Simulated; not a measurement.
Reactions of `CN[SiH2][SeH]`.

Isolated molecules relaxed with PBE0-D4/def2-TZVP; ΔE leaves out vibrations. CCSD(T)/CBS is the MP2 limit (def2-TZVPP, def2-QZVPP) plus CCSD(T) − MP2 in def2-TZVPP, frozen cores. This one scheme is used for every species. Functionals use def2-TZVPP. B3LYP here is the variant with VWN-RPA as its local correlation; programs differ in this. Triplets are unrestricted, without spin–orbit coupling. For Ge, Se outer-core shells are correlated without core-valence functions, which leaves a few kJ/mol of doubt a bond. Scalar relativity is left out up to krypton. Each species was taken in one conformer, which may not be the lowest.

| reaction | B3LYP-D4 (kJ/mol) | HF/CBS(def2) (kJ/mol) | PBE0-D4 (kJ/mol) | B2PLYP (kJ/mol) |
| --- | --- | --- | --- | --- |
| `CN[SiH2][SeH]` + `O[SiH2]PO` → `OP[SiH2][SeH]` + `CN[SiH2]O` | -9 | -10 | -10 | -9 |
| `CN[SiH2][SeH]` + CH₃SH → `CS[SiH2][SeH]` + CH₃NH₂ | -1 | 11 | -8 | 1 |
| `CN[SiH2][SeH]` + `SB(Cl)Cl` → `CN[SiH2]S` + `ClB(Cl)[SeH]` | 18 | 18 | 18 | 17 |
| `CN[SiH2][SeH]` + `[CH3][GeH]([SiH3])[Cl]` → `CN[SiH2][SiH3]` + `[CH3][GeH]([Cl])[SeH]` | 29 | 29 | 28 | 30 |
| `CN[SiH2][SeH]` + PH₃ → `P[SiH2][SeH]` + CH₃NH₂ | 40 | 49 | 29 | 41 |
| `CN[SiH2][SeH]` + `F[Si](F)(F)CS` → `SC[SiH2][SeH]` + `CN[Si](F)(F)F` | -11 | -15 | -12 | -11 |
| `CN[SiH2][SeH]` + PH₃ → `P[SeH]` + `CN[SiH3]` | 58 | 54 | 60 | 58 |
| `CN[SiH2][SeH]` → `[CH2]` (triplet) + `N[SiH2][SeH]` | 395 | 254 | 398 | 390 |
| `CN[SiH2][SeH]` + `C#CN` → `C#CNC` + `N[SiH2][SeH]` | -8 | -11 | -7 | -10 |
| `CN[SiH2][SeH]` → `[SiH3][SeH]` + `C=N` | 179 | 158 | 197 | 174 |

(1) Give the CCSD(T)/CBS values in the same order. (Best estimate.)

Largest T1 diagnostic: 0.013, for `O[SiH2]PO`.

Answers

(1) The calculation gave: -9, -3, 15, 33, 37, -14, 62, 398, -8, 184 kJ/mol.

Wall-clock times of runs on species here (3 to 13 atoms): PBE0-D4/def2-TZVPP single point (26 runs), 0.35 to 5.5 s each; CCSD(T)/def2-QZVPP single point (5 runs), 5.5 s to 2.9 min each; PBE0-D4/def2-TZVP relaxation (26 runs), 2.4 s to 1.7 min each; PBE0-D4/def2-TZVP vibrational analysis (24 runs), 1.9 s to 3.1 min each. They ran on 2 to 4 threads of various AMD EPYC, Arm Neoverse and Intel Xeon processors (where recorded). Some hosts were shared, so the times are rough. The program was a development build.
